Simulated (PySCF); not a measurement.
# Trend along the sixth-period p block: MF molecules

PBE0 with double-zeta basis sets in PySCF, for the lowest determinant that a PBE0 search found; no spin–orbit coupling. De refers to high-spin ground-configuration atoms. A positive dipole means M(−)F(+).

```
 M     basis  state (unpaired electrons)  Re (Å)  ωe (cm⁻¹)  De (eV)  μ (D)
Tl  def2-SVP      singlet (closed shell)   2.095        512     4.86  -3.67
Pb  def2-SVP               doublet (π ↑)   2.065        550     4.30  -3.46
Bi  def2-SVP              triplet (π ↑↑)   2.046        574     3.54  -3.28
At  def2-SVP      singlet (closed shell)   2.037        590     2.53  -2.80
```

The shortest bond is that of AtF (2.037 Å), the longest that of TlF (2.095 Å). TlF is bound most strongly (4.86 eV) and AtF least (2.53 eV).

The state changes along the series, so neighbouring rows are not always alike in their bonding.

These are scalar-relativistic numbers at best; spin–orbit coupling would shift them, the dissociation energy most. States were picked by a PBE0 search and need not be the measured ground states.
